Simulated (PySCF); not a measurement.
Spectra and structures to be paired. The calculation used PySCF, TDDFT PBE0/def2-SVPD, vertical, gas phase, core orbitals frozen in the response. Geometries: PBE0-D3(BJ)/def2-SVP; one conformer of each isolated species. Triplets are in the Tamm–Dancoff approximation. Atoms past krypton carry core potentials; spin–orbit coupling is left out.

A. `[C@H](C)([C@H](F)C#N)OC(C)C`
B. `CC#[N+][AlH2-][O]C`
C. `C[N]=[Nb]([S]C)([S]C)[S]C`
D. `C=C(Cl)/C=C(/C)F`

Lowest singlet levels (six at most, fewer where fewer were computed) with oscillator strengths:

1. 4.87 eV (f 0.002); 5.01 eV (f 0.007); 5.05 eV (f 0.025); 5.11 eV (f 0.031); 5.58 eV (f 0.009); 5.74 eV (f 0.064); T1 4.79 eV
2. 5.40 eV (f 0.588); 5.90 eV (f 0.000); 6.19 eV (f 0.001); 6.22 eV (f 0.064); 6.38 eV (f 0.000); 6.88 eV (f 0.003); T1 2.98 eV
3. 6.54 eV (f 0.009); 7.15 eV (f 0.009); 7.23 eV (f 0.002); 7.43 eV (f 0.012); 7.87 eV (f 0.005); 7.92 eV (f 0.009); T1 6.01 eV
4. 3.58 eV (f 0.010); 3.75 eV (f 0.019); 3.82 eV (f 0.033); 4.18 eV (f 0.010); 4.25 eV (f 0.001); 4.35 eV (f 0.002); T1 3.23 eV

**Question.** Match each spectrum to its molecule.

**Answer.** 1 = B, 2 = D, 3 = A, 4 = C.
- A: S1 at 6.54 eV, HOMO→LUMO (95%); Löwdin shares by element: HOMO oxygen 54%, carbon 24% or more (atoms not listed hold the other 22%); LUMO carbon 41% or more, nitrogen 29%, fluorine 12% (atoms not listed hold the other 18%); HOMO -7.97 and LUMO -0.24 eV.
- B: S1 at 4.87 eV, HOMO→LUMO (98%); Löwdin shares by element: HOMO oxygen 35%, hydrogen 30% or more, aluminium 20%; LUMO carbon 46% or more, nitrogen 36%, hydrogen 5% or more; HOMO -6.87 and LUMO -0.95 eV.
- C: S1 at 3.58 eV, HOMO→LUMO (82%), HOMO→LUMO+2 (13%); for S1 the Löwdin share of niobium is at most 5% in HOMO and 50% in LUMO; HOMO -6.41 and LUMO -1.65 eV.
- D: S1 at 5.40 eV, HOMO→LUMO (97%); Löwdin shares by element: HOMO carbon 75% or more (atoms not listed hold the other 25%); LUMO carbon 76% or more (atoms not listed hold the other 24%); HOMO -6.69 and LUMO -1.11 eV; point group Cs, 2 of its 6 listed states under f = 0.0005.

Time and hardware: 4 timed runs behind this (TDDFT PBE0/def2-SVPD; inputs of 13 to 22 atoms) took 55 s to 5.5 min of wall time each, on one thread of Intel Xeon Platinum 8375C (where recorded). Some hosts were shared with other jobs.
